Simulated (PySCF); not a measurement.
An unknown is described by computed data only.

Elements present: C, H, O and Si. Monoisotopic mass: 149.9989 u.

| Property | Result |
| --- | --- |
| NMR, other nuclei | isotropic shieldings of nuclei other than C and H, by class: -507 (1 O), 353 (1 O), 417 (1 Si), 443 (1 Si), 483 (1 Si) ppm [GIAO HF/pcSseg-1] |
| Triplet | lowest triplet excitation (Tamm–Dancoff): 2.99 eV [TDA wB97X-D/def2-SVPD] |
| Rotational structure | rotational constants A, B, C: 2.092, 0.901, 0.727 GHz [PBE0-D3(BJ)/def2-SVP] |
| Polarisability | 113.1 au [wB97X-D/def2-SVPD] |
| UV, strongest line | among the 10 lowest singlet transitions: S10 at 7.64 eV (162 nm, f = 0.111) [TDDFT wB97X-D/def2-SVPD] |
| UV, first state | lowest singlet excitation: 3.61 eV (344 nm, f = 0.001) [TDDFT wB97X-D/def2-SVPD] |
| 13C NMR | chemical shifts (computed TMS as zero) by class: 247.1 (1 C), 32.5 (1 C) ppm [GIAO HF/pcSseg-1] |

Gas-phase values; electronic properties from PySCF, density fitting. Levels stand in brackets. Geometry: PBE0-D3(BJ)/def2-SVP, one conformer, isolated molecule. NMR values are class means; diastereotopic atoms form classes of their own.

Problem. Which formula fits the mass and the elements?

Solution. C2H10O2Si3 (calculated 149.9989). No other formula that holds each of these elements comes within 0.0003 u with a fitting electron parity and a possible valence count.

Problem. Propose a structure and show how it fits.

Solution. Numbering: `[CH3:1][C:2](=[O:3])[SiH2:4][O:5][SiH2:6][SiH3:7]`. Its formula, C2H10O2Si3, gives 1 degree of unsaturation: 0 rings and 1 π bond in the structure found. 2 carbons fall into 2 classes; from least to most shielded: carbonyl carbon [C2] (247.1 ppm), methyl carbon next to a carbonyl [C1] (32.5 ppm). The other shieldings belong to: -507 ppm, carbonyl oxygen [O3]; 353 ppm, siloxane oxygen [O5]; 417 ppm, oxygen-bound silicon [Si6]; 443 ppm, oxygen-bound silicon [Si4]; 483 ppm, SiH3 silicon [Si7]. The optimised geometry has point group C1 and is an asymmetric top. Structure: `CC(=O)[SiH2]O[SiH2][SiH3]`. The assignments are read from this structure; whether some other isomer fits the data as well wasn't checked.

The values belong to the conformer `[CH3:1][C:2](=[O:3])[SiH2:4][O:5][SiH2:6][SiH3:7]`: C1–C2–Si4–O5 180°, C2–Si4–O5–Si6 -2°, Si4–O5–Si6–Si7 -67°.

Wall times with 17 atoms in the input: HF/pcSseg-1 NMR shielding, 15 s; PBE0-D3(BJ)/def2-SVP geometry optimisation, 94 s; TDDFT wB97X-D/def2-SVPD, 3.4 min. They ran on one thread of Arm Neoverse V2. This isn't a like-for-like benchmark. The hosts were shared, so the times are rough.
